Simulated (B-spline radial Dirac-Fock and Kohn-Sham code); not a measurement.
**Total conversion coefficients of Am against transition energy**

Model: a Dirac-Hartree-Slater potential of the neutral atom with a Latter tail (no hole, which puts coefficients of high multipoles low close above an edge), finite nucleus with surface currents. Program: a radial finite-basis atomic code. Subshells within 1 keV of threshold and pair formation are left out.

| energy (keV) | E2 | E3 | E4 | E5 | M3 | M5 |
| --- | --- | --- | --- | --- | --- | --- |
| 10.6 | 271000 | 1.34e+08 | 7.13e+10 | 1.86e+13 | 1.10e+09 | 1.53e+14 |
| 10.9 | 236000 | 1.12e+08 | 5.63e+10 | 1.43e+13 | 9.09e+08 | 1.15e+14 |
| 20 | 26800 | 3.69e+06 | 3.92e+08 | 4.67e+10 | 4.17e+07 | 3.23e+11 |
| 22.4 | 15200 | 1.83e+06 | 1.62e+08 | 1.64e+10 | 1.95e+07 | 1.15e+11 |
| 29.9 | 5850 | 458000 | 2.05e+07 | 1.22e+09 | 3.05e+06 | 8.79e+09 |
| 49.4 | 505 | 24400 | 650000 | 1.80e+07 | 123000 | 1.20e+08 |
| 50 | 477 | 22700 | 600000 | 1.63e+07 | 114000 | 1.09e+08 |
| 87.8 | 32.4 | 918 | 15100 | 220000 | 3790 | 1.14e+06 |
| 91.3 | 27.0 | 737 | 11800 | 165000 | 3020 | 836000 |
| 100 | 17.6 | 444 | 6590 | 85000 | 1790 | 411000 |
| 103 | 15.4 | 377 | 5470 | 68700 | 1510 | 327000 |
| 145 | 3.41 | 58.4 | 648 | 6120 | 270 | 24800 |
| 200 | 0.936 | 11.0 | 93.9 | 689 | 64.1 | 2530 |
| 213 | 0.739 | 8.02 | 65.1 | 455 | 49.1 | 1660 |
| 231 | 0.550 | 5.40 | 40.8 | 268 | 35.1 | 970 |
| 316 | 0.194 | 1.29 | 7.35 | 37.8 | 10.1 | 141 |
| 375 | 0.118 | 0.637 | 3.10 | 13.9 | 5.30 | 53.8 |
| 404 | 0.0963 | 0.478 | 2.17 | 9.14 | 4.04 | 36.1 |
| 426 | 0.0837 | 0.393 | 1.69 | 6.84 | 3.33 | 27.4 |
| 490 | 0.0590 | 0.240 | 0.909 | 3.28 | 2.03 | 13.6 |
| 500 | 0.0562 | 0.225 | 0.835 | 2.96 | 1.89 | 12.3 |
| 1000 | 0.0131 | 0.0333 | 0.0752 | 0.162 | 0.205 | 0.648 |
| 1560 | 0.00576 | 0.0126 | 0.0238 | 0.0421 | 0.0583 | 0.140 |
| 1590 | 0.00556 | 0.0121 | 0.0228 | 0.0400 | 0.0554 | 0.132 |
| 1670 | 0.00508 | 0.0110 | 0.0203 | 0.0350 | 0.0485 | 0.113 |
| 1760 | 0.00461 | 0.00986 | 0.0180 | 0.0305 | 0.0422 | 0.0960 |
| 2000 | 0.00365 | 0.00761 | 0.0135 | 0.0220 | 0.0302 | 0.0653 |

Q: How fast do they fall between 1670 and 2000 keV?

A: As powers of the energy: E2 E^-1.83, E3 E^-2.03, E4 E^-2.28, E5 E^-2.57, M3 E^-2.64, M5 E^-3.04. Within one type (E or M) the higher multipoles fall faster.

Values without a named source are computed, but for edge energies of neutral atoms, which are taken from tables.
